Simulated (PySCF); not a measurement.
**Computed structure and properties of [Ra(NCS)]+**

System: [Ra(NCS)]+ (singlet); start: template (C∞v). Method: PySCF 2.14.0, RKS PBE0, Ra CRENBL with ECP78, N def2-SVP, C def2-SVP, S def2-SVP; non-relativistic Hamiltonian with scalar-relativistic core potentials where named; density fitting; no spin-orbit coupling.

Input of the relaxation:

```python
mol = gto.M(atom='''
Ra     0.00000     0.00000    -0.91416
N      0.00000     0.00000     1.77354
C      0.00000     0.00000     2.96354
S      0.00000     0.00000     4.57354''',
    basis={'Ra': 'CRENBL', 'N': 'def2-SVP', 'C': 'def2-SVP', 'S': 'def2-SVP'},
    ecp={'Ra': 'CRENBL'},
    charge=1, spin=0)
mf = dft.RKS(mol, xc='PBE0')
mf.grids.atom_grid = (50, 194)
mf = mf.density_fit()  # fitting sets: Ra AutoAux, N def2-universal-JKFIT, C def2-universal-JKFIT, S def2-universal-JKFIT
mf.conv_tol = 1e-08; mf.max_cycle = 55
mf.kernel(dm0)  # dm0: converged density of the start geometry
# quasi-Newton relaxation in Cartesian coordinates to a largest gradient under 0.00045 Eh/bohr, steps kept in the point group
```

Run from Python with OMP_NUM_THREADS=2; the lines above give its settings. Where DIIS fails, smearing, a level shift and second-order steps follow.
It took 9.2 s on 2 threads of Arm Neoverse V1, with other jobs on the host, from the converged density of the start.

Course of the relaxation:

```json
{"step": "0", "energy above end (eV)": "0.3502", "largest force component within the symmetry (eV/Å)": "3.133"}
{"step": "1", "energy above end (eV)": "0.1499", "largest force component within the symmetry (eV/Å)": "1.560"}
{"step": "2", "energy above end (eV)": "0.0117", "largest force component within the symmetry (eV/Å)": "1.112"}
{"step": "3", "energy above end (eV)": "0.0006", "largest force component within the symmetry (eV/Å)": "0.108"}
{"step": "4", "energy above end (eV)": "0.0000", "largest force component within the symmetry (eV/Å)": "0.009"}
{"step": "5", "energy above end (eV)": "0.0000", "largest force component within the symmetry (eV/Å)": "0.002"}
```

Relaxed geometry (C∞v):

```xyz
4

Ra    0.0000    0.0000   -0.7130
N     0.0000    0.0000    1.7054
C     0.0000    0.0000    2.9150
S     0.0000    0.0000    4.4891
```

```json
{"contact": "Ra1–N2 (NCS)", "Å": "2.418"}
```

On the finer grid (75, 302):

- HOMO: -9.54 eV
- LUMO: -6.25 eV
- Dipole about the centre of mass: 10.60 D
- Set of Mulliken populations of Ra1 outside the core potential: s 2.06, p 6.02, d 0.36
- D3(BJ) dispersion energy (not in the energies): -0.119 eV

```tsv
atom	Mulliken (e)	Löwdin (e)	spin (e)
Ra1	1.56	1.42	0.00
N2	-0.48	-0.41	0.00
C3	0.02	-0.11	0.00
S4	-0.10	0.10	0.00
```

On the grid (50, 194), as all that follows. Harmonic modes: a minimum; lowest 76 cm⁻¹ (negative: unstable), highest 2070 cm⁻¹, zero-point energy 0.279 eV.

Taking off one NCS (charge -1, singlet; the rest: singlet) in vacuum, both parts rigid, costs 10.54 eV; the small basis without counterpoise inflates it. Most of it is the attraction of opposite charges; other ways to part are cheaper, and one spin state was tried for the rest.

Rigid scan of NCS along the line from its metal:

distance to N2 (Å), energy (eV) and a bar:
```
     2.12      0.797 ##########
     2.22      0.312 ####
     2.32      0.069 #
     2.42      0.000 
     2.52      0.055 #
     2.62      0.197 ##
     2.82      0.637 ########
     3.12      1.444 ##################
     3.52      2.466 ##############################
```

One start shape was tried, so this needn't be the lowest isomer.
